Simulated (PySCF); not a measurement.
The aim was a calculation of H$_{3}$BiTe (SMILES [TeH][BiH2]), singlet, geometry from GFN2-xTB (such geometries of metal compounds can be far from the true shape) (core potentials on Bi, Te) with PySCF with B3LYP/def2-SVP, IEF-PCM(water).

Input for PySCF:
```python
from pyscf import gto, scf, dft, solvent

mol = gto.Mole()
mol.atom = '''
    Bi   -0.60812323   -0.65467459    0.60113285
    H     0.27898746   -2.06708820   -0.02699999
    H    -1.74835244   -0.85942814   -0.75418251
    Te    0.97701623    1.05985918   -0.94994209
    H     1.13874859    2.15182967    0.28414497
'''
mol.basis = 'def2-svp'
mol.ecp = {'Bi': 'def2-svp', 'Te': 'def2-svp'}
mol.verbose = 4
mol.build()

mf = dft.RKS(mol)
mf.xc = 'b3lyp'
mf = mf.PCM()
mf.with_solvent.method = 'IEF-PCM'
mf.with_solvent.eps = 'water'
mf.kernel()
```

Output, abridged:

```
level_shift factor = 0
DIIS = <class 'pyscf.scf.diis.CDIIS'>
diis_start_cycle = 1
diis_space = 8
diis_damp = 0
SCF conv_tol = 1e-09
SCF conv_tol_grad = None
SCF max_cycles = 50
direct_scf = True
direct_scf_tol = 1e-13
XC library pyscf.dft.libxc version 7.1.2
    S. Lehtola, C. Steigemann, M. J. T. Oliveira, and M. A. L. Marques,  SoftwareX 7, 1–5 (2018)
XC functionals = b3lyp
    P. J. Stephens, F. J. Devlin, C. F. Chabalowski, and M. J. Frisch,  J. Phys. Chem. 98, 11623 (1994)
radial grids:
    Treutler-Ahlrichs [JCP 102, 346 (1995); DOI:10.1063/1.469408] (M4) radial grids

becke partition: Becke, JCP 88, 2547 (1988); DOI:10.1063/1.454033
pruning grids: <function nwchem_prune>
grids dens level: 3
symmetrized grids: False
atomic radii adjust function: <function treutler_atomic_radii_adjust>
small_rho_cutoff = 0
******** <class 'pyscf.solvent.pcm.PCM'> (In testing) ********

WARN: PCM is an experimental feature. It is still in testing.
Features and APIs may be changed in the future.

lebedev_order = 29 (302 grids per sphere)
eps = water
frozen = False
Set gradient conv threshold to 3.16228e-05
Initial guess from minao.
tot grids = 74832
Traceback (most recent call last):
  File "input.py", line 21, in <module>
  File "<string>", line 2, in kernel
  File "site-packages/pyscf/scf/hf.py", line 2099, in scf
  File "site-packages/pyscf/scf/hf.py", line 132, in kernel
  File "site-packages/pyscf/solvent/_attach_solvent.py", line 88, in get_veff
  File "site-packages/pyscf/solvent/ddcosmo.py", line 764, in kernel
  File "site-packages/pyscf/solvent/pcm.py", line 470, in _get_vind
  File "site-packages/pyscf/solvent/pcm.py", line 433, in build
TypeError: unsupported operand type(s) for -: 'str' and 'float'
```

Task: Find the mistake and give the fix.

Result: Eps was given the solvent's name. The program stops before any SCF cycle: `TypeError: unsupported operand type(s) for -: 'str' and 'float'`. Mend: 78.3553.
```diff
 mf.with_solvent.method = 'IEF-PCM'
-mf.with_solvent.eps = 'water'
+mf.with_solvent.eps = 78.3553
 mf.kernel()
```
The mended run converges to -484.61667 Eh.
